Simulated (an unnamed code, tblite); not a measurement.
Cost and result up the ladder for Nb(NHMe)4 (C₄H₁₆N₄Nb) (25 atoms). Charge 0, multiplicity 2. Geometry: r2SCAN-D4/def2-SVP.

```xyz
25

Nb   -0.0005   -0.0002   -0.0001
N     0.8333    0.0116   -1.8147
C     0.2810    0.5169   -3.0590
H     1.6434   -0.5877   -1.9978
H    -0.0731   -0.2838   -3.7388
H    -0.5848    1.1669   -2.8468
H     1.0109    1.1290   -3.6243
N    -1.2989   -1.4935    0.2680
C    -1.0242   -2.8830    0.5886
H    -2.2631   -1.3838   -0.0593
H    -1.1367   -3.5638   -0.2789
H     0.0142   -2.9853    0.9471
H    -1.6810   -3.2657    1.3942
N    -1.0562    1.6736    0.2686
C    -0.7488    3.0184   -0.1850
H    -1.7905    1.6937    0.9822
H    -0.3775    3.6799    0.6234
H     0.0371    2.9813   -0.9585
H    -1.6254    3.5180   -0.6419
N     1.5216   -0.1912    1.2787
C     1.4923   -0.6525    2.6553
H     2.4087    0.2785    1.0755
H     1.5846    0.1680    3.3949
H     0.5358   -1.1638    2.8578
H     2.2978   -1.3816    2.8710
```

The unnamed code on 4 threads of Arm Neoverse V2 on a shared host; xTB runs through tblite. Times are rough, summed over both states, and most runs start from the orbitals of an earlier one. PBE0-D4/def2-TZVP serves as the yardstick here, not as an exact answer. The other state is a singlet.

In the def2 sets Nb takes a core potential; there is no spin–orbit coupling. The xTB rows come from tblite. No other spin state of charge 0 was run.

Raw xTB energies of ions are shifted by several eV, and xTB has no spin-polarisation term.

```tsv
level	functions	wall time	vertical IE (eV)	difference from PBE0-D4/def2-TZVP (eV)
GFN2-xTB	57	–	10.04	4.13
GFN1-xTB	73	–	10.96	5.05
PBE-D4/def2-TZVP	384	20 s	5.60	-0.30
PBE0-D4/def2-TZVP	384	40 s	5.90	0.00
BHLYP-D4/def2-TZVP	384	53 s	6.09	0.19
```
